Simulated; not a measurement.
Question: Charge is removed step by step from the 7s level of Lr, starting from [Rn] 5f14 7s2 7p1. Code: a radial shooting solver on a logarithmic mesh with Libxc functionals. Model: scalar-relativistic Kohn-Sham, LDA (Slater exchange, Perdew-Wang correlation), spin-unpolarised, spherical densities, finite nucleus; Fermi nuclear charge, rms radius 5.95 fm (estimated from 0.836 A^(1/3) + 0.57 fm). At the starting occupation the eigenvalue is -6.778 eV. Estimate the energy to remove one whole electron from this level, the eigenvalue at the end, and how far E(n) bends from a straight line.

Answer: Delta-SCF 9.754 eV; final eigenvalue -12.896 eV; the deviation from the straight line is -0.766 eV at 0.5 electron removed, the largest on the grid computed. Slater's transition state (half an electron removed) gives 9.721 eV. Integrating minus the eigenvalue over the occupation (Janak's theorem) gives 9.759 eV. In this scalar-relativistic scheme the density is built from large components alone, so the theorem holds only approximately. The mean slope of the eigenvalue, de/dn, is 6.12 eV per electron.

Cost: 11 timed runs behind this needed 0.2 to 0.22 s of wall time each (median 0.21 s), on one thread (processor not recorded).
